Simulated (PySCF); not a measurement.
CH₈ClNSi₂, SMILES C[Si@H](N[SiH3])Cl.

Geometry: PBE-D3(BJ)/def2-SVP. The structure was generated by enumeration; whether it is a known compound was not checked. The values are those of a single conformer.

Two levels are set side by side: TDDFT-PBE/def2-SVPD (PySCF) and TDDFT-ωB97X/def2-SVPD (PySCF). Vertical, same geometry. The lowest singlet is HOMO→LUMO 98 % with PBE and HOMO→LUMO 83 % with the other functional; states are paired by order. Differences are taken from unrounded values.

```csv
quantity,TDDFT-ωB97X
lowest singlet excitation (eV),6.90
lowest triplet excitation (TDA) (eV),6.59
first bright state (f over 0.05) (eV),8.12
its oscillator strength,0.10
```

### Question
What does TDDFT-PBE give, and how far is it from TDDFT-ωB97X? (The exact figures need the calculation; the answer reports its results.)

### Answer

```csv
quantity,TDDFT-PBE,TDDFT-PBE minus TDDFT-ωB97X
lowest singlet excitation (eV),5.80,-1.10
lowest triplet excitation (TDA) (eV),5.52,-1.07
first bright state (f over 0.05) (eV),6.58,-1.54
its oscillator strength,0.07,-0.03
```

A lower first singlet is the usual sign of a functional without exact exchange. Differences between two approximate levels are no errors against the true value.

Rough cost on one machine, each run with all the roots and properties that it gave: TDDFT-ωB97X against TDDFT-PBE about 10 times.
